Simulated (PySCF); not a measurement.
PySCF job for C2H3F2, SMILES C[C](F)F (connectivity only; charge and spin as stated), charge +1, multiplicity 1, ωB97X/def2-TZVPD. Coordinates come from a PBE-D3(BJ)/def2-SVP optimisation. The multiplicity is an assumed one; other spin states were not compared. The isomer is the one that the SMILES or the coordinates give; other isomers of the formula were not compared.

```python
import numpy as np
from pyscf import gto, scf, dft, lo
from pyscf.data import radii
from pyscf.prop.polarizability import rks as pol

mol = gto.M(
    atom='''
    C    -1.36059908   -0.05533781    0.28828034
    C     0.04941866    0.00067336   -0.02502197
    F     0.79061583   -1.02222289   -0.03714914
    F     0.65340678    1.08005195   -0.28111243
    H    -1.43552198    0.05239633    1.40526194
    H    -1.78806968   -1.04667194    0.03512708
    H    -1.90552939    0.80180089   -0.15558525
    ''',
    basis='def2-TZVPD',
    charge=1,
    spin=0,
    max_memory=1600,
    verbose=4,
)
mf = dft.RKS(mol, xc='wb97x').density_fit(auxbasis='def2-universal-jkfit')
mf.grids.level = 3
mf.conv_tol = 1e-10
mf.max_cycle = 100
mf.kernel()
mf.analyze()

# [left out here: the lines that compute and print the populations, bond orders and multipoles]
```

It prints:

```
PySCF version 2.14.0

[INPUT] verbose = 4
[INPUT] num. atoms = 7
[INPUT] num. electrons = 32
[INPUT] charge = 1
[INPUT] spin (= nelec alpha-beta = 2S) = 0
[INPUT] symmetry False subgroup None
[INPUT] Mole.unit = angstrom
[INPUT] Symbol           X                Y                Z      unit          X                Y                Z       unit  Magmom
[INPUT]  1 C     -1.360599080000  -0.055337810000   0.288280340000 AA   -2.571159626535  -0.104573305233   0.544770889696 Bohr   0.0
[INPUT]  2 C      0.049418660000   0.000673360000  -0.025021970000 AA    0.093387732843   0.001272465983  -0.047284670397 Bohr   0.0
[INPUT]  3 F      0.790615830000  -1.022222890000  -0.037149140000 AA    1.494047388446  -1.931721300361  -0.070201700363 Bohr   0.0
[INPUT]  4 F      0.653406780000   1.080051950000  -0.281112430000 AA    1.234759862134   2.041002385802  -0.531225502911 Bohr   0.0
[INPUT]  5 H     -1.435521980000   0.052396330000   1.405261940000 AA   -2.712743387993   0.099014713632   2.655560199875 Bohr   0.0
[INPUT]  6 H     -1.788069680000  -1.046671940000   0.035127080000 AA   -3.378961986839  -1.977923308867   0.066380560756 Bohr   0.0
[INPUT]  7 H     -1.905529390000   0.801800890000  -0.155585250000 AA   -3.600928669410   1.515184088533  -0.294013511522 Bohr   0.0

nuclear repulsion = 126.543368489652
number of shells = 69
number of NR pGTOs = 247
number of NR cGTOs = 181
basis = def2-TZVPD
ecp = {}


[settings echo left out]
init E= -278.374874053139
  HOMO = -0.459769028671223  LUMO = -0.0359857394367431  gap/eV = 11.53173
cycle= 1 E= -277.255651503083  delta_E= 1.12  |g|= 0.865  |ddm|= 1.92
  HOMO = -0.815905022903824  LUMO = -0.408884282910062  gap/eV = 11.07560
cycle= 2 E= -277.275039922356  delta_E= -0.0194  |g|= 0.963  |ddm|= 1.03
  HOMO = -0.794287332003149  LUMO = -0.298484493411461  gap/eV = 13.49148
cycle= 3 E= -277.414214439176  delta_E= -0.139  |g|= 0.115  |ddm|= 0.455
  HOMO = -0.784408156316696  LUMO = -0.268910056209002  gap/eV = 14.02742
[...]
MO #112 energy= 2.36472139271466   occ= 0
MO #113 energy= 2.41590792124756   occ= 0
MO #114 energy= 2.47438643114003   occ= 0
MO #115 energy= 2.48793826283888   occ= 0
MO #116 energy= 2.58056422998893   occ= 0
MO #117 energy= 2.59525209101113   occ= 0
MO #118 energy= 2.60605943504045   occ= 0
MO #119 energy= 2.6831457333615    occ= 0
MO #120 energy= 2.74894169457242   occ= 0
MO #121 energy= 2.78727158112013   occ= 0
MO #122 energy= 2.84438017476024   occ= 0
MO #123 energy= 2.91610648291838   occ= 0
MO #124 energy= 2.92092185284468   occ= 0
MO #125 energy= 3.00421494498323   occ= 0
MO #126 energy= 3.01879721333219   occ= 0
MO #127 energy= 3.04945249407202   occ= 0
MO #128 energy= 3.06175592109602   occ= 0
MO #129 energy= 3.10035002530623   occ= 0
MO #130 energy= 3.10504966301519   occ= 0
MO #131 energy= 3.11517873201359   occ= 0
MO #132 energy= 3.21586534282342   occ= 0
MO #133 energy= 3.235478486877     occ= 0
MO #134 energy= 3.28524576949104   occ= 0
MO #135 energy= 3.3806964502314    occ= 0
MO #136 energy= 3.4155963861422    occ= 0
MO #137 energy= 3.45660917029212   occ= 0
MO #138 energy= 3.57706216031268   occ= 0
MO #139 energy= 3.71348754837283   occ= 0
MO #140 energy= 3.75680237011433   occ= 0
MO #141 energy= 3.80671497635854   occ= 0
MO #142 energy= 3.82259323966221   occ= 0
MO #143 energy= 3.86630538798357   occ= 0
MO #144 energy= 3.90765321379432   occ= 0
MO #145 energy= 3.92643313559354   occ= 0
MO #146 energy= 4.05741858484564   occ= 0
MO #147 energy= 4.11976847234196   occ= 0
MO #148 energy= 4.31508715399572   occ= 0
MO #149 energy= 4.40857075853118   occ= 0
MO #150 energy= 4.50316682622788   occ= 0
MO #151 energy= 4.68818530785355   occ= 0
MO #152 energy= 5.16073760552882   occ= 0
MO #153 energy= 5.32144465109399   occ= 0
MO #154 energy= 6.63244814822207   occ= 0
MO #155 energy= 6.64744053682967   occ= 0
MO #156 energy= 6.64829621235196   occ= 0
MO #157 energy= 6.65387967236204   occ= 0
MO #158 energy= 6.67900380402544   occ= 0
MO #159 energy= 6.80882137593598   occ= 0
MO #160 energy= 6.85393968033344   occ= 0
MO #161 energy= 6.91295460778355   occ= 0
MO #162 energy= 7.02445341871777   occ= 0
MO #163 energy= 7.13316616755148   occ= 0
MO #164 energy= 7.25894582963036   occ= 0
MO #165 energy= 7.27575798848703   occ= 0
MO #166 energy= 7.43351193753633   occ= 0
MO #167 energy= 7.79370688860767   occ= 0
MO #168 energy= 8.24355063966506   occ= 0
MO #169 energy= 8.33851152809312   occ= 0
MO #170 energy= 8.34844002825822   occ= 0
MO #171 energy= 8.35274255582246   occ= 0
MO #172 energy= 8.59793232713406   occ= 0
MO #173 energy= 8.62935040454365   occ= 0
MO #174 energy= 8.76852553120422   occ= 0
MO #175 energy= 8.89198197174953   occ= 0
MO #176 energy= 9.03459820736564   occ= 0
MO #177 energy= 9.0529567694416    occ= 0
MO #178 energy= 22.2202534857731   occ= 0
MO #179 energy= 22.9724067895503   occ= 0
MO #180 energy= 57.0785335176798   occ= 0
MO #181 energy= 57.1728605617439   occ= 0
 ** Mulliken pop on meta-lowdin orthogonal AOs  **
 ** Mulliken pop  **
pop of  0 C 1s            1.99990
pop of  0 C 2s            1.03092
pop of  0 C 3s            0.00284
pop of  0 C 4s            0.00208
pop of  0 C 5s            0.00029
pop of  0 C 6s            0.00009
pop of  0 C 2px           0.96736
pop of  0 C 2py           1.20592
pop of  0 C 2pz           1.14385
pop of  0 C 3px           0.00511
pop of  0 C 3py           0.00350
pop of  0 C 3pz           0.00278
pop of  0 C 4px           0.00112
pop of  0 C 4py           0.00097
pop of  0 C 4pz           0.00094
pop of  0 C 3dxy          0.00109
pop of  0 C 3dyz          0.00127
pop of  0 C 3dz^2         0.00176
pop of  0 C 3dxz          0.00106
pop of  0 C 3dx2-y2       0.00372
pop of  0 C 4dxy          0.00158
pop of  0 C 4dyz          0.00015
pop of  0 C 4dz^2         0.00042
pop of  0 C 4dxz          0.00055
pop of  0 C 4dx2-y2       0.00016
pop of  0 C 5dxy          0.00066
pop of  0 C 5dyz          0.00021
pop of  0 C 5dz^2         0.00041
pop of  0 C 5dxz          0.00054
pop of  0 C 5dx2-y2       0.00086
pop of  0 C 4f-3          0.00013
pop of  0 C 4f-2          0.00007
pop of  0 C 4f-1          0.00012
pop of  0 C 4f+0          0.00104
pop of  0 C 4f+1          0.00009
pop of  0 C 4f+2          0.00007
pop of  0 C 4f+3          0.00105
pop of  1 C 1s            1.99992
pop of  1 C 2s            0.90394
pop of  1 C 3s            0.00957
pop of  1 C 4s            0.00209
pop of  1 C 5s            0.00095
pop of  1 C 6s            0.00037
pop of  1 C 2px           0.91149
pop of  1 C 2py           0.67468
pop of  1 C 2pz           0.57548
pop of  1 C 3px           0.00956
pop of  1 C 3py           0.01067
pop of  1 C 3pz           0.00671
pop of  1 C 4px           0.00168
pop of  1 C 4py           0.00318
pop of  1 C 4pz           0.00066
pop of  1 C 3dxy          0.00293
pop of  1 C 3dyz          0.00488
pop of  1 C 3dz^2         0.00202
pop of  1 C 3dxz          0.00224
pop of  1 C 3dx2-y2       0.00570
pop of  1 C 4dxy          0.00126
pop of  1 C 4dyz          0.00077
pop of  1 C 4dz^2         0.00019
pop of  1 C 4dxz          0.00097
pop of  1 C 4dx2-y2       0.00187
pop of  1 C 5dxy          0.00071
pop of  1 C 5dyz          0.00091
pop of  1 C 5dz^2         0.00039
pop of  1 C 5dxz          0.00105
pop of  1 C 5dx2-y2       0.00130
pop of  1 C 4f-3          0.00068
pop of  1 C 4f-2          0.00032
pop of  1 C 4f-1          0.00051
pop of  1 C 4f+0          0.00072
pop of  1 C 4f+1          0.00066
pop of  1 C 4f+2          0.00022
pop of  1 C 4f+3          0.00112
pop of  2 F 1s            1.99997
pop of  2 F 2s            1.79892
pop of  2 F 3s            0.00400
pop of  2 F 4s            0.00053
pop of  2 F 5s            0.00054
pop of  2 F 6s            0.00055
pop of  2 F 2px           1.78428
pop of  2 F 2py           1.66274
pop of  2 F 2pz           1.77845
pop of  2 F 3px           0.00407
pop of  2 F 3py           0.00389
pop of  2 F 3pz           0.00378
pop of  2 F 4px           0.00055
pop of  2 F 4py           0.00049
pop of  2 F 4pz           0.00068
pop of  2 F 5px           0.00058
pop of  2 F 5py           0.00040
pop of  2 F 5pz           0.00013
pop of  2 F 3dxy          0.00595
pop of  2 F 3dyz          0.00210
pop of  2 F 3dz^2         0.00211
pop of  2 F 3dxz          0.00121
pop of  2 F 3dx2-y2       0.00323
pop of  2 F 4dxy          0.00159
pop of  2 F 4dyz          0.00028
pop of  2 F 4dz^2         0.00069
pop of  2 F 4dxz          0.00026
pop of  2 F 4dx2-y2       0.00092
pop of  2 F 5dxy          0.00036
pop of  2 F 5dyz          0.00009
pop of  2 F 5dz^2         0.00016
pop of  2 F 5dxz          0.00008
pop of  2 F 5dx2-y2       0.00037
pop of  2 F 4f-3          0.00013
pop of  2 F 4f-2          0.00008
pop of  2 F 4f-1          0.00009
pop of  2 F 4f+0          0.00004
pop of  2 F 4f+1          0.00005
pop of  2 F 4f+2          0.00001
pop of  2 F 4f+3          0.00024
pop of  3 F 1s            1.99997
pop of  3 F 2s            1.79883
pop of  3 F 3s            0.00400
pop of  3 F 4s            0.00053
pop of  3 F 5s            0.00054
pop of  3 F 6s            0.00055
pop of  3 F 2px           1.83108
pop of  3 F 2py           1.63222
pop of  3 F 2pz           1.76196
pop of  3 F 3px           0.00445
pop of  3 F 3py           0.00367
pop of  3 F 3pz           0.00363
pop of  3 F 4px           0.00057
pop of  3 F 4py           0.00049
pop of  3 F 4pz           0.00067
pop of  3 F 5px           0.00056
pop of  3 F 5py           0.00041
pop of  3 F 5pz           0.00014
pop of  3 F 3dxy          0.00501
pop of  3 F 3dyz          0.00287
pop of  3 F 3dz^2         0.00202
pop of  3 F 3dxz          0.00106
pop of  3 F 3dx2-y2       0.00366
pop of  3 F 4dxy          0.00136
pop of  3 F 4dyz          0.00048
pop of  3 F 4dz^2         0.00060
pop of  3 F 4dxz          0.00029
pop of  3 F 4dx2-y2       0.00100
pop of  3 F 5dxy          0.00040
pop of  3 F 5dyz          0.00011
pop of  3 F 5dz^2         0.00015
pop of  3 F 5dxz          0.00009
pop of  3 F 5dx2-y2       0.00032
pop of  3 F 4f-3          0.00011
pop of  3 F 4f-2          0.00009
pop of  3 F 4f-1          0.00009
pop of  3 F 4f+0          0.00005
pop of  3 F 4f+1          0.00003
pop of  3 F 4f+2          0.00004
pop of  3 F 4f+3          0.00024
pop of  4 H 1s            0.75203
pop of  4 H 2s            0.00549
pop of  4 H 3s            0.00284
pop of  4 H 2px           0.00075
pop of  4 H 2py           0.00028
pop of  4 H 2pz           0.00162
pop of  4 H 3px           0.00138
pop of  4 H 3py           0.00118
pop of  4 H 3pz           0.00019
pop of  5 H 1s            0.77456
pop of  5 H 2s            0.00559
pop of  5 H 3s            0.00309
pop of  5 H 2px           0.00136
pop of  5 H 2py           0.00110
pop of  5 H 2pz           0.00035
pop of  5 H 3px           0.00125
pop of  5 H 3py           0.00043
pop of  5 H 3pz           0.00107
pop of  6 H 1s            0.77525
pop of  6 H 2s            0.00560
pop of  6 H 3s            0.00309
pop of  6 H 2px           0.00153
pop of  6 H 2py           0.00084
pop of  6 H 2pz           0.00043
pop of  6 H 3px           0.00115
pop of  6 H 3py           0.00061
pop of  6 H 3pz           0.00098
 [note: PySCF takes these on meta-Lowdin orbitals]
 ** Mulliken atomic charges  **
charge of    0C =     -0.38467
charge of    1C =      0.85764
charge of    2F =     -0.06459
charge of    3F =     -0.06432
charge of    4H =      0.23423
charge of    5H =      0.21121
charge of    6H =      0.21050

WARN: System has nonzero charge 1; the dipole moment is origin-dependent.
Location of origin: [0. 0. 0.]

Dipole moment(X, Y, Z, Debye): -2.67826, -0.09396,  0.75223
Mulliken charges [-0.841   0.8454 -0.0649 -0.0646  0.3577  0.384   0.3834] spin [0. 0. 0. 0. 0. 0. 0.]
lowdin charges [ 0.0914 -0.2377  0.3426  0.3429  0.1707  0.1454  0.1447] spin [0. 0. 0. 0. 0. 0. 0.]
meta_lowdin charges [-0.3847  0.8576 -0.0646 -0.0643  0.2342  0.2112  0.2105] spin [0. 0. 0. 0. 0. 0. 0.]
IAO charges [-0.4868  0.8949 -0.0848 -0.0845  0.2686  0.2467  0.246 ] spin [0. 0. 0. 0. 0. 0. 0.]
bond order C1-C2: Mayer 0.999, Wiberg (Lowdin) 1.337
bond order C1-F3: Mayer 0.024, Wiberg (Lowdin) 0.287
bond order C2-F3: Mayer 1.216, Wiberg (Lowdin) 2.184
bond order C1-F4: Mayer 0.025, Wiberg (Lowdin) 0.287
bond order C2-F4: Mayer 1.217, Wiberg (Lowdin) 2.185
bond order F3-F4: Mayer 0.030, Wiberg (Lowdin) 0.403
bond order C1-H5: Mayer 0.792, Wiberg (Lowdin) 0.766
bond order C2-H5: Mayer 0.088, Wiberg (Lowdin) 0.206
bond order C1-H6: Mayer 0.864, Wiberg (Lowdin) 0.810
bond order C2-H6: Mayer -0.000, Wiberg (Lowdin) 0.180
bond order C1-H7: Mayer 0.866, Wiberg (Lowdin) 0.811
bond order C2-H7: Mayer -0.002, Wiberg (Lowdin) 0.180
dipole / D [-2.6783 -0.094   0.7522] traceless quadrupole (Buckingham) / D A [[ 4.3921  0.2335 -2.0364]
 [ 0.2335 -2.4456 -0.0815]
 [-2.0364 -0.0815 -1.9465]]
ESP charges [-0.5886  0.7274  0.0157  0.0158  0.2802  0.275   0.2744]
Isotropic polarizability 24.2397831057
Polarizability anisotropy 6.67911829804
 [note: both in bohr^3; this anisotropy uses only the diagonal elements in the input axes and leaves out the off-diagonal ones (xz = -2.45, yz = -0.72), so it is lower than the true, rotation-invariant anisotropy]
```

Self-consistency was reached.

Cost: very roughly 50 core-seconds.
